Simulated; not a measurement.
Reaction (formal exchange of groups at a C–O bond): `N#C[O][InH][F]` + `Cl[SiH](Cl)Cl` → `N#C[Si](Cl)(Cl)Cl` + `[OH][InH][F]`

Computed with an electronic-structure code on PBE0-D4/def2-TZVP structures; ΔE is electronic, products minus reactants. CBS: MP2 limit from def2 TZ/QZ plus the TZ coupled-cluster correction, frozen cores. This one scheme is used for every species. Functionals use def2-TZVPP. B3LYP here is the variant with VWN-RPA as its local correlation; programs differ in this. def2 core potentials past Kr. For In outer-core shells are correlated without core-valence functions, which leaves a few kJ/mol of doubt a bond. Each species was taken in one conformer, which may not be the lowest.

Task: Is it downhill or uphill in electronic energy at CCSD(T)/CBS, and by how much? (Best estimate.)

Result: the program gave: Downhill: ΔE = -77.6 kJ/mol.

Task: What do these levels give: B3LYP-D4, PBE, PBE0, CCSD/def2-TZVPP, CCSD(T)/def2-TZVPP, MP2/CBS(def2)? (An estimate is asked.)

Result: The calculation gave: B3LYP-D4 -59.8, PBE -52.0, PBE0 -51.9, CCSD/def2-TZVPP -70.8, CCSD(T)/def2-TZVPP -73.4, MP2/CBS(def2) -86.4 kJ/mol.

Largest T1 diagnostic among the species: 0.017.

The D4 term adds −5.4 kJ/mol with B3LYP and −3.0 kJ/mol with PBE0; it sums over pairs of atoms, weighted by their polarisabilities, and B3LYP, whose exchange is more repulsive, gets the larger term. In def2-TZVPP, CCSD(T) changes the Hartree–Fock value by −29.2 kJ/mol (the triples alone add −2.6 kJ/mol) and MP2 changes it by −37.9 kJ/mol.

Wall-clock times of runs on species here (5 to 6 atoms): PBE0-D4/def2-TZVPP single point (4 runs), 1.4 to 3.5 s each; PBE0-D4/def2-TZVP vibrational analysis (3 runs), 30 s to 2.2 min each. They ran on 2 to 4 threads of various AMD EPYC, Arm Neoverse and Intel Xeon processors. The hosts were shared, and the program was a development build.
